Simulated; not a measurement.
## One elementary step

Start structure (C₂H₉NSi, singlet), relaxed at PBE0-D4/def2-TZVP:

```json
{"atom": "Si1", "x (Å)": "-0.8569", "y (Å)": "0.2980", "z (Å)": "0.6377"}
{"atom": "C2", "x (Å)": "0.8696", "y (Å)": "1.1108", "z (Å)": "0.8717"}
{"atom": "C3", "x (Å)": "-0.2970", "y (Å)": "-1.5387", "z (Å)": "0.5432"}
{"atom": "H4", "x (Å)": "-1.4752", "y (Å)": "-0.0235", "z (Å)": "-1.8272"}
{"atom": "N5", "x (Å)": "-0.7217", "y (Å)": "0.4893", "z (Å)": "-1.3816"}
{"atom": "H6", "x (Å)": "1.6628", "y (Å)": "0.6781", "z (Å)": "0.2462"}
{"atom": "H7", "x (Å)": "0.8468", "y (Å)": "2.1929", "z (Å)": "0.7071"}
{"atom": "H8", "x (Å)": "1.1750", "y (Å)": "0.9680", "z (Å)": "1.9143"}
{"atom": "H9", "x (Å)": "0.6141", "y (Å)": "-1.7050", "z (Å)": "-0.0485"}
{"atom": "H10", "x (Å)": "-1.0854", "y (Å)": "-2.1957", "z (Å)": "0.1619"}
{"atom": "H11", "x (Å)": "-0.0808", "y (Å)": "-1.8818", "z (Å)": "1.5611"}
{"atom": "H12", "x (Å)": "0.1652", "y (Å)": "0.1421", "z (Å)": "-1.7441"}
{"atom": "H13", "x (Å)": "-0.8163", "y (Å)": "1.4655", "z (Å)": "-1.6417"}
```

The step: C₂H₆Si (C[Si]C) + NH₃ → C₂H₉NSi (C[SiH](C)N); bonds formed: Si1–H4; dative contacts that become bonds: Si1–N5; bonds broken: H4–N5. Program: an electronic-structure code. Basis: def2-TZVPP and def2-QZVPP. Cores are frozen in the correlated methods. Extrapolation: Hartree–Fock as exp(−7.88 √X), correlation as X^−2.97. Energies below are by CCSD(T) at an estimated basis limit (MP2 extrapolated from triple and quadruple zeta, plus CCSD(T) − MP2 in triple zeta).

What are the electronic barrier and the energy of the step, from the start structure to the end structure? (An estimate is asked for; the value comes from the calculation.)

Computed: Barrier 1.401 eV; step energy -1.957 eV (downhill); reverse barrier, their difference, 3.358 eV. Barrier and step energy count from the start structure, the reverse barrier from the end structure.

The saddle point: One imaginary mode of 1533i cm⁻¹.
```tsv
pair	start (Å)	saddle (Å)	end (Å)
Si1–H4	2.56	1.64	1.50
Si1–N5	2.03	1.91	1.73
H4–N5	1.01	1.34	2.71
```

Zero-point energy (harmonic, PBE0-D4): ZPE is 3.035 eV at the start and 2.850 eV at the saddle, so the barrier goes from 1.401 to 1.216 eV.

First-order rate constant out of the start structure at 698 K by transition-state theory, with harmonic vibrational free energies alone and no tunnelling: ΔA‡ = 1.242 eV, so k = (kB T/h) exp(−ΔA‡/kB T) ≈ 10^4 s⁻¹ (an order of magnitude at best: rotation, the number of equivalent paths and anharmonicity are left out).

No T1 diagnostic of these runs exceeds 0.012. The restricted Hartree–Fock reference is unstable towards an unrestricted one at one or more of these structures.

Losses and insertions of silylenes and their heavier kin drive the gas-phase chemistry of silicon and germanium vapour deposition.

For scale, one of the runs: CCSD(T)/def2-TZVPP, 261 basis functions, launched by `dft run in.yaml --threads 4 --pin off --events-out ev --progress --plain --max-ram 9574MiB`. The run took 2.3 min on 4 CPU threads of an Arm Neoverse V1 (shared host), with 6.2 GiB of host memory at its peak.
